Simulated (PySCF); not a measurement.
## Deuteron quadrupole couplings in `[SiH3]c1cpc2ccccc2c1`

Species: C₉H₉PSi.
Cartesian coordinates in Å at the GFN2-xTB level; atoms count from 1:
```xyz
20
C9H9PSi angstrom
Si     3.5718   -0.4807   -0.5588
C      1.8234   -0.2614    0.1316
C      1.6473   -0.2285    1.5221
P      0.1778   -0.0203    2.3772
C     -0.9645    0.1322    1.0298
C     -2.3227    0.3160    1.3535
C     -3.2740    0.4447    0.3786
C     -2.8995    0.3965   -0.9708
C     -1.5885    0.2180   -1.3138
C     -0.5815    0.0780   -0.3324
C      0.7603   -0.1124   -0.7274
H      4.2142    0.8340   -0.6425
H      4.3309   -1.3475    0.3442
H      3.4793   -1.0821   -1.8898
H      2.5302   -0.3500    2.1397
H     -2.5985    0.3528    2.3987
H     -4.3122    0.5837    0.6415
H     -3.6538    0.5006   -1.7372
H     -1.2960    0.1801   -2.3541
H      0.9507   -0.1431   -1.7930
```

Level: PBE0/pcSseg-1 (PySCF, non-relativistic); Q(2H) = 0.00286 b; rigid geometry, the same for H and D, with no vibrational averaging.

Question: Rank these positions by the coupling χzz of a deuteron there, largest first.
A. H20 (aromatic hydrogen)
B. H17 (aromatic hydrogen)
C. H14 (Si–H hydrogen)

Answer: B (220 kHz), A (213 kHz), C (109 kHz).

Q: Give the electric field gradient Vzz (the principal value of largest size), its asymmetry and the 2H coupling at each hydrogen.

A: 
```
atom  bonded to  bond length (Å)  Vzz (au)     η  χzz (kHz)
 H12        Si1            1.466    0.1614  0.00        108
 H13        Si1            1.464    0.1616  0.02        109
 H14        Si1            1.464    0.1622  0.02        109
 H15         C3            1.084    0.3194  0.08        215
 H16         C6            1.082    0.3204  0.07        215
 H17         C7            1.080    0.3267  0.06        220
 H18         C8            1.080    0.3256  0.06        219
 H19         C9            1.081    0.3233  0.07        217
 H20        C11            1.083    0.3173  0.09        213
```

Q: Average by the element that carries the hydrogen.

A: on Si: 109 kHz over 3 positions, mean bond length 1.464 Å; on C: 216 kHz over 6 positions, mean bond length 1.082 Å.

Geometry: GFN2-xTB; no solvent, vibrations or thermal averaging. GFN2-xTB bond lengths can be off by several hundredths of an ångström, more for odd bonds, and the gradients follow them. The small basis limits the accuracy of the gradients.

Cost: the PBE0/pcSseg-1 NMR shielding run behind this (20 atoms in its input) needed 55 s of wall time on one thread of Arm Neoverse V2, with a peak memory of 1.1 GiB. The host was shared with other jobs, which can slow a run.
